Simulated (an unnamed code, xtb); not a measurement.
One start, two levels: CH7OSi2 (charge +1), drawn as O[SiH2][CH+][SiH3].

```xyz
11

Si     0.5204     0.7893    -1.0761
C     -0.2726    -0.7010    -0.3370
Si    -0.0863    -1.0606     1.4604
O     -0.6872     1.8032    -1.7533
H      1.4531     0.3683    -2.1317
H      1.2606     1.5311    -0.0440
H     -0.8559    -1.3675    -0.9625
H     -1.4141    -1.0843     2.0912
H      0.5600    -2.3702     1.6298
H      0.7380    -0.0237     2.0995
H     -1.2160     2.1155    -0.9764
```
Charge +1, spin multiplicity 1.

With GFN2-xTB as run in xtb the first stationary point (minimum) lies 79.9 kcal/mol below the start; it rearranges (lost Si3–H8; formed C2–H8); point group C1.

What does B3LYP (VWN5)-D3(BJ)/def2-TZVP, restricted as run in the unnamed code give from the same start?

A different structure: the first stationary point (minimum) lies 73.1 kcal/mol below the start; it rearranges (lost Si1–H5; formed C2–H5), SMILES [H]/[O+]=[SiH]/C[SiH3]; point group C1.
Bond lengths (Å): Si1–C2 1.785, Si1–O4 1.584, Si1–H6 1.469, C2–Si3 1.955, C2–H5 1.095, C2–H7 1.093, Si3–H8 1.473, Si3–H9 1.471, Si3–H10 1.477, O4–H11 0.966; angles (°): C2–Si1–O4 118.2, C2–Si1–H6 124.4, O4–Si1–H6 117.3, Si1–C2–Si3 112.8, Si1–C2–H5 109.0, Si1–C2–H7 111.1, Si3–C2–H5 106.5, Si3–C2–H7 107.1, H5–C2–H7 110.1, C2–Si3–H8 106.6, C2–Si3–H9 105.3, C2–Si3–H10 106.9, H8–Si3–H9 113.8, H8–Si3–H10 111.1 (the first ones only).  Bonds are judged by distance (1.2 times the sum of covalent radii, 1.32 for bridging hydrogen, 1.5 where pieces are held stiffly; atoms across a flat four-ring of two O, N, S or halogen bridges, and doubly bridged s-block atoms, are not joined).
